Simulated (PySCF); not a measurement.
bifluoride (F2H), SMILES F.[F-] (of its parts, which are bonded in the computed structure), charge -1, multiplicity 1. Atoms are numbered in the order given.

```xyz
3

F      0.0000     0.0000    -1.1602
H      0.0000     0.0000     0.0000
F      0.0000     0.0000     1.1602
```
Charge -1, spin multiplicity 1.

The structure is a stationary point at PBE-D3(BJ)/def2-TZVPD.

Computed with HF/pcSseg-2 run with PySCF.

GIAO shieldings, no solvent; atoms alike by connectivity are averaged. δ = σ(ref) − σ: ¹⁹F against CFCl3 (σ = 237.3 ppm); ¹H against TMS (σ = 31.98 ppm), references at their B3LYP-D3(BJ)/def2-TZVP geometries, non-relativistic.

```csv
nucleus,atoms,count,δ (ppm)
¹⁹F,"F1, F3",2,-171.9
¹H,H2,1,20.77
```
